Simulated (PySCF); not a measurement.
Job file and geometry (Å, from GFN2-xTB) of an NMR shielding run on `C1(=C)OB(C)C[C@H]1C`, C₆H₁₁BO, PySCF, GIAO PBE0/pcSseg-1 NMR shielding, non-relativistic, gas phase; density fitting, a coarse starting grid and PySCF grid level 2 are the driver's defaults:

```
$ OMP_NUM_THREADS=1 python probes_run.py task.json out

{"job": {"kind": "nmr", "xc": "PBE0", "basis": "pcSseg-1"}, "charge": 0, "multiplicity": 1}
C      0.488644     2.134292    -1.361398
C      0.340902     0.995030    -0.704430
O      1.278036     0.549225     0.190130
B      0.997597    -0.688410     0.650957
C      1.940248    -1.424021     1.681243
C     -0.348902    -1.216377    -0.034310
C     -0.826056     0.031184    -0.802951
C     -2.075166     0.650762    -0.173839
H     -0.252940     2.464625    -2.064374
H      1.349989     2.760184    -1.215284
H      2.611350    -0.735336     2.186666
H      1.378108    -1.969430     2.435070
H      2.558151    -2.156934     1.164934
H     -0.158065    -2.043640    -0.719827
H     -1.108260    -1.565579     0.664491
H     -1.033139    -0.188421    -1.853793
H     -2.352473     1.564272    -0.694520
H     -1.888825     0.893956     0.870445
H     -2.909003    -0.046132    -0.226673
```

**Question.** Write the output of this run.

**Answer.** 
```
coarse grid: 15512 points
cycle   1  E = -334.7822077955  dE =  1.052e+00  |g| = 6.705e-01  |ddm| = 3.830e+00
cycle   2  E = -334.7332587445  dE =  4.895e-02  |g| = 8.620e-01  |ddm| = 1.141e+00
cycle   3  E = -334.8785746255  dE = -1.453e-01  |g| = 1.294e-01  |ddm| = 6.853e-01
cycle   4  E = -334.8817338955  dE = -3.159e-03  |g| = 2.916e-02  |ddm| = 1.070e-01
cycle   5  E = -334.8818950884  dE = -1.612e-04  |g| = 1.029e-02  |ddm| = 2.870e-02
cycle   6  E = -334.8819171592  dE = -2.207e-05  |g| = 4.278e-03  |ddm| = 1.219e-02
cycle   7  E = -334.8819214146  dE = -4.255e-06  |g| = 6.941e-04  |ddm| = 4.172e-03
final grid: 148760 points
cycle   8  E = -334.9385036391  dE = -4.327e-05  |g| = 1.149e-02  |ddm| = 3.326e-02
cycle   9  E = -334.9384785337  dE =  2.511e-05  |g| = 1.640e-02  |ddm| = 2.028e-02
cycle  10  E = -334.9385318011  dE = -5.327e-05  |g| = 1.902e-03  |ddm| = 1.217e-02
cycle  11  E = -334.9385325316  dE = -7.305e-07  |g| = 1.738e-04  |ddm| = 1.536e-03
cycle  12  E = -334.9385325335  dE = -1.915e-09  |g| = 1.430e-04  |ddm| = 2.784e-04
cycle  13  E = -334.9385325384  dE = -4.931e-09  |g| = 3.075e-05  |ddm| = 1.325e-04
cycle  14  E = -334.9385325387  dE = -2.275e-10  |g| = 7.049e-06  |ddm| = 3.480e-05
converged SCF energy = -334.9385325387

GIAO shielding tensors (ppm)
atom      isotropic    diamagn.    paramagn.     s11        s22        s33       span
  0 C       93.144     254.202    -161.058     -2.963    117.644    164.752    167.715
  1 C        3.530     257.356    -253.826   -105.635     46.745     69.481    175.116
  2 O       53.817     395.169    -341.352   -107.600     21.630    247.421    355.021
  3 B       43.470     191.845    -148.375     -8.656     53.210     85.856     94.512
  4 C      184.569     252.813     -68.244    167.909    188.365    197.434     29.525
  5 C      156.212     255.313     -99.101    136.199    149.918    182.520     46.321
  6 C      149.604     250.221    -100.616    131.482    149.779    167.551     36.069
  7 C      158.756     247.816     -89.060    131.817    161.508    182.943     51.125
  8 H       27.276      31.565      -4.289     24.806     25.377     31.646      6.840
  9 H       26.746      30.381      -3.635     24.031     24.771     31.435      7.404
 10 H       30.994      29.872       1.121     26.473     29.070     37.438     10.964
 11 H       31.070      30.048       1.022     26.922     29.645     36.642      9.721
 12 H       31.274      28.967       2.307     27.709     28.395     37.719     10.010
 13 H       30.115      32.329      -2.214     25.353     28.810     36.182     10.829
 14 H       30.893      33.330      -2.437     26.217     31.094     35.368      9.152
 15 H       28.981      33.160      -4.179     25.324     27.301     34.317      8.993
 16 H       30.499      30.692      -0.193     25.827     28.806     36.864     11.037
 17 H       30.845      31.090      -0.244     27.316     29.676     35.545      8.229
 18 H       30.561      30.298       0.263     26.050     28.404     37.230     11.180
```

Size and cost of the density-fitted run: 191 basis functions, 60 s wall time on 1 thread of an Arm Neoverse N1, shared host; peak memory 0.86 GiB.
